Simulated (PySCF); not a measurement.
**Frontier orbitals and the lowest excitations**

Compound: Ti(C5H4Me)(OMe)3, C9H16O3Ti (singlet state).
Geometry (PBE0-D3(BJ)/def2-SVP, Å), atoms numbered from 1 in this order:
```
atom  x, y, z in Å
Ti1    0.1070    0.2309   -0.2847
C2    -0.4562   -1.2496    1.5519
C3    -0.9693   -2.6267    1.2977
C4     0.8989   -0.8590    1.6916
C5     0.9505    0.5445    1.8936
C6    -0.3740    1.0343    1.8679
C7    -1.2375   -0.0697    1.6433
H8    -1.1169   -2.7676    0.2147
H9    -1.9229   -2.7930    1.8184
H10   -0.2535   -3.3841    1.6476
H11    1.7654   -1.5160    1.6201
H12    1.8513    1.1419    2.0282
H13   -0.6776    2.0749    1.9726
H14   -2.3225   -0.0195    1.5502
O15    1.7490    0.5622   -0.9084
C16    3.0974    0.7514   -0.6838
H17    3.3259    1.8128   -0.4759
H18    3.6817    0.4533   -1.5726
H19    3.4603    0.1494    0.1711
O20   -0.9274    1.5282   -0.9580
C21   -1.9370    2.4539   -0.8013
H22   -2.4557    2.6267   -1.7614
H23   -1.5413    3.4296   -0.4618
H24   -2.6968    2.1225   -0.0673
O25   -0.4148   -1.2320   -1.2414
C26   -0.4211   -1.1301   -2.6358
H27   -0.9312   -0.2069   -2.9673
H28   -0.9580   -1.9890   -3.0750
H29    0.6069   -1.1154   -3.0437
```

Theory: TDDFT PBE0/def2-SVPD, vertical, gas phase, core orbitals frozen in the response in PySCF. The geometry optimisation had not met its thresholds, so the values belong to a structure short of the stationary point.

Frontier orbitals with the atoms that hold most of them (Löwdin shares over 4%, at most four atoms; ? is withheld):

```json
{"orbital": "LUMO+2", "ε (eV)": "-0.55", "atoms": "Ti1 62%, C7 7%, O15 7%, O25 6%"}
{"orbital": "LUMO+1", "ε (eV)": "-0.57", "atoms": "Ti1 65%, C4 7%, O20 7%, O15 7%"}
{"orbital": "LUMO", "ε (eV)": "?", "atoms": "Ti1 71%, O20 6%, O25 4%"}
{"orbital": "HOMO", "ε (eV)": "-6.85", "atoms": "?"}
{"orbital": "HOMO-1", "ε (eV)": "-7.06", "atoms": "?"}
{"orbital": "HOMO-2", "ε (eV)": "-7.33", "atoms": "O25 30%, O15 19%, O20 17%, C26 6%"}
{"orbital": "HOMO-3", "ε (eV)": "-7.85", "atoms": "O15 19%, O20 18%, O25 14%, C16 6%"}
```

**Question.** Which atoms hold the HOMO-1, and with what shares?

**Answer.** C4 (bonded to 2 C, Ti and H) 18%; C7 (bonded to 2 C, Ti and H) 16%; Ti1 (bonded to 5 C and 3 O) 10%; C6 (bonded to 2 C, Ti and H) 10%. By element: carbon 44% or more, titanium 10%.

**Question.** Which atoms hold the HOMO, and with what shares?

**Answer.** C2 (bonded to 3 C and Ti) 20%; C5 (bonded to 2 C, Ti and H) 16%; C6 (bonded to 2 C, Ti and H) 15%; O25 (bonded to C and Ti) 11%. By element: carbon 51% or more, oxygen 11% or more.

**Question.** What is the LUMO energy, and the HOMO–LUMO gap?

**Answer.** ε(LUMO) = -0.75 eV; the gap is 6.10 eV (0.2241 hartree).

**Question.** How does S1 compare with the orbital gap of 6.10 eV?

**Answer.** S1 is at 4.57 eV (f = 0.0082), 1.53 eV below the gap, made of HOMO→LUMO (82%), HOMO→LUMO+1 (11%). 

**Question.** Give energy, strength and leading configuration of S1 and S2, and follow the Löwdin shares of the leading atoms from the occupied to the empty orbital.

**Answer.** 
- S1 (4.57 eV, f 0.0082), HOMO→LUMO (82%): C2 20% → at most 4%, C5 16% → at most 4%, Ti1 at most 11% → 71%, O20 at most 11% → 6%; the Löwdin share of titanium is at most 11% in HOMO and 71% in LUMO (ligand-to-metal charge transfer by this measure)
- S2 (4.67 eV, f 0.0053), HOMO-1→LUMO (88%): C4 18% → at most 4%, C7 16% → at most 4%, Ti1 10% → 71%, O20 at most 10% → 6%; the Löwdin share of titanium is 10% in HOMO-1 and 71% in LUMO (ligand-to-metal charge transfer by this measure)

The TDDFT PBE0/def2-SVPD run behind this (29 atoms in its input) took 2.7 min on 2 threads of Intel Xeon 6975P-C, with a peak memory of 3.3 GiB. The host was shared with other jobs.
